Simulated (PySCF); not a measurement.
Ts⁹⁹⁺ (tennessine, charge +99): Hartree-Fock from Schrödinger to Dirac-Coulomb-Breit

Occupied: 1s1/2, 2s1/2, 2p1/2, 2p3/2, 3s1/2, 3p1/2, 3p3/2. Hartree-Fock calculated with PySCF 2.14 in an even-tempered Gaussian basis (18 s from 22 bohr⁻², ratio 2.3; 17 p from 27 bohr⁻², ratio 2.3), Gaussian nucleus throughout. NR is non-relativistic, sf-X2C the spin-free one-electron X2C Hamiltonian, X2C adds the bare one-electron spin-orbit term, X2C-SNSO screens it by Boettger's factors, DC is four-component Dirac-Coulomb, and the Gaunt and Breit terms are added at first order (total energies over the DC spinors, levels after relaxing the spinors in that mean field). QED terms are absent. Levels marked empty are virtual spinors of this ion; the basis has s and p functions only, so 3d, which can lie below the n = 4 levels, is absent.

```tsv
Hamiltonian	E (hartree)	E − E(DC) (hartree)	CPU seconds
NR	-31409.8736	7623.7541	0.61
sf-X2C	-38480.7340	552.8937	0.47
X2C	-39003.2923	30.3354	0.57
X2C-SNSO	-38979.7922	53.8355	0.47
DC	-39033.6277	0.0000	22
DC+Gaunt	-38947.5613	86.0664	36
DC+Breit	-38954.9071	78.7207	100
```

| level (eV) | NR | sf-X2C | X2C | X2C-SNSO | DC | DC+Gaunt | DC+Breit |
| --- | --- | --- | --- | --- | --- | --- | --- |
| 1s1/2 | -176215.1 | -227713.4 | -227278.3 | -227298.0 | -227868.2 | -226590.7 | -226672.8 |
| 2s1/2 | -40039.1 | -55615.4 | -55483.6 | -55489.2 | -55609.0 | -55426.7 | -55444.8 |
| 2p1/2 | -39351.4 | -43361.4 | -54844.1 | -54505.0 | -54666.3 | -54375.6 | -54393.9 |
| 2p3/2 | -39351.4 | -43361.4 | -40336.7 | -40383.2 | -40440.8 | -40301.4 | -40321.6 |
| 3s1/2 | -16714.9 | -21490.0 | -21452.7 | -21454.3 | -21484.0 | -21436.7 | -21442.8 |
| 3p1/2 | -16411.8 | -18042.2 | -21113.3 | -21027.1 | -21070.3 | -20998.3 | -21004.8 |
| 3p3/2 | -16411.8 | -18042.2 | -17179.6 | -17193.1 | -17207.6 | -17170.9 | -17177.6 |
| 4s1/2 (empty) | -8966.9 | -10907.0 | -10896.9 | -10897.4 | -10908.0 | -10889.6 | -10892.3 |
| 4p1/2 (empty) | -8843.6 | -9589.8 | -10758.0 | -10726.0 | -10742.3 | -10715.2 | -10718.2 |
| 4p3/2 (empty) | -8843.6 | -9589.8 | -9253.5 | -9258.7 | -9263.9 | -9249.8 | -9252.7 |

| interval (eV) | X2C | X2C-SNSO | DC | DC+Gaunt | DC+Breit |
| --- | --- | --- | --- | --- | --- |
| 2p3/2 − 2p1/2 | 14510 | 14120 | 14230 | 14070 | 14070 |
| 3p3/2 − 3p1/2 | 3934 | 3834 | 3863 | 3827 | 3827 |
| 4p3/2 − 4p1/2 | 1505 | 1467 | 1478 | 1465 | 1465 |

Weight of the small component: 1s1/2 0.231, 2s1/2 0.0583, 2p1/2 0.0592, 2p3/2 0.0434, 3s1/2 0.0222, 3p1/2 0.0223, 3p3/2 0.0180, 4s1/2 0.0111, 4p1/2 0.0111, 4p3/2 0.00936.

The whole ladder took 160 s of wall time on 1 thread of Neoverse-V1 (shared host), launched as `OMP_NUM_THREADS=1 python relrun3.py TASK.json OUT` (a driver that calls PySCF for each Hamiltonian).

Dirac-Coulomb iterations, started from the X2C spinors:

```
with_ssss True, with_gaunt False, with_breit False
light speed = 137.03599967994
init E= -38409.4852121774
cycle= 1 E= -39033.5831719572  delta_E= -624  |g|= 19.6  |ddm|= 0.409
cycle= 2 E= -39033.6277045686  delta_E= -0.0445  |g|= 0.328  |ddm|= 0.0261
cycle= 3 E= -39033.6277440786  delta_E= -3.95e-05  |g|= 0.00711  |ddm|= 0.00129
cycle= 4 E= -39033.6277441044  delta_E= -2.59e-08  |g|= 7.81e-05  |ddm|= 2.91e-05
```
